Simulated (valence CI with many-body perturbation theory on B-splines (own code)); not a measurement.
## Mt⁹⁵⁺: fill in the table

Calculated by relativistic CI+MBPT: four valence electrons over a frozen Dirac-Fock core [Ne], a basis of 11 s, 11 p, 10 d, 8 f, 5 g, 2 h functions for each j, with the one-electron correlation potential Σ1, the two-electron term Σ2, the three-electron term Σ3, Breit, model QED; selected CI, second order for the rest, scaled by the run's own slope (own B-spline code, finite nucleus).

The last digits are not significant, and no measured levels were compared; by estimate large intervals hold to a few tenths of a per cent, small ones and those within an open d or f shell to about a per cent. Among the levels kept, up to 700 cm⁻¹ of a level comes from second order outside the variational space, and about a tenth of that is noise between levels of different J, which matters for small intervals.

```tsv
Level	E (Ry)
(3s^2 3p1/2^2) J=0	0.00
(3s^2 3p1/2 3p3/2) J=1	187.64
(3s^2 3p1/2 3p3/2) J=2	188.57
(3s 3p1/2^2 3p3/2) J=2	211.35
(3s 3p1/2^2 3p3/2) J=1	213.81
(3s^2 3p1/2 3d3/2) J=2	?
(3s^2 3p1/2 3d3/2) J=1	220.85
(3s 3p1/2^2 3d3/2) J=1	238.49
(3s 3p1/2^2 3d3/2) J=2	239.47
(3s^2 3p1/2 3d5/2) J=2	252.00
(3s^2 3p1/2 3d5/2) J=3	252.35
(3s 3p1/2^2 3d5/2) J=3	275.81
(3s 3p1/2^2 3d5/2) J=2	?
(3s^2 3p3/2^2) J=2	377.44
(3s^2 3p3/2^2) J=0	?
(3s 3p1/2 3p3/2^2) J=2 [a]	?
(3s 3p1/2 3p3/2^2) J=3	399.88
(3s 3p1/2 3p3/2^2) J=0	?
(3s 3p1/2 3p3/2^2) J=2 [b]	?
(3s 3p1/2 3p3/2^2) J=1 [a]	402.57
```

Levels are named by their leading jj configuration (3d3/2^4 stands for four electrons in 3d with j = 3/2), which in mixed levels can hold well under half, so a name can repeat and another be missing. Letters in brackets count levels of one name in rising energy.

(1) The levels stand in rising order. What does the calculation give for the missing energies?

## Answers

(1) (3s^2 3p1/2 3d3/2) J=2 214.12; (3s 3p1/2^2 3d5/2) J=2 277.68; (3s^2 3p3/2^2) J=0 379.89; (3s 3p1/2 3p3/2^2) J=2 [a] 397.46; (3s 3p1/2 3p3/2^2) J=0 400.69; (3s 3p1/2 3p3/2^2) J=2 [b] 402.12.

Timing: the run behind this took 3.5 min (wall time) on one thread of Arm Neoverse N1. The host was shared, so the time is rough.
